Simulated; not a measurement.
Consider the redistribution: `FB1CO1` + `[CH3][Y]([F])[Cl]` → `ClB1CO1` + `[CH3][Y]([F])[F]`.

Calculated with an electronic-structure code (gas phase, PBE0-D4/def2-TZVP geometries, no zero-point term in ΔE). CBS: MP2 limit from def2 TZ/QZ plus the TZ coupled-cluster correction, frozen cores. DFT in def2-TZVPP. Elements past krypton have def2 core potentials. For Y outer-core shells are correlated without core-valence functions, which leaves a few kJ/mol of doubt a bond.

Q: Is it downhill or uphill in electronic energy at CCSD(T)/CBS, and by how much? (Best estimate.)

A: The calculation gave: Uphill: ΔE = +45.7 kJ/mol.

Q: What do these levels give: revPBE-D4, CAM-B3LYP-D4, ωB97X-V, B2PLYP, PBE, CCSD(T)/def2-SVP? (An estimate is asked.)

A: Computed: revPBE-D4 27.9, CAM-B3LYP-D4 44.3, ωB97X-V 42.2, B2PLYP 44.8, PBE 32.7, CCSD(T)/def2-SVP 41.9 kJ/mol.

Largest T1 diagnostic among the species: 0.015.

From r2SCAN to r2SCAN0 (25 % exact exchange), in def2-TZVPP and without D4, ΔE moves by +7.6 kJ/mol. At CCSD(T), def2-SVP lies −3.7 kJ/mol from the extrapolated value and def2-TZVPP +2.9 kJ/mol.

Wall times of runs on species here (6 to 7 atoms): revPBE-D4/def2-TZVPP single point (4 runs), 0.95 to 3.9 s each; PBE0-D4/def2-TZVP vibrational analysis (4 runs), 24 to 95 s each. They ran on 2 to 4 threads of various AMD EPYC, Arm Neoverse and Intel Xeon processors (where recorded). Some hosts were shared, and the program was a development build.
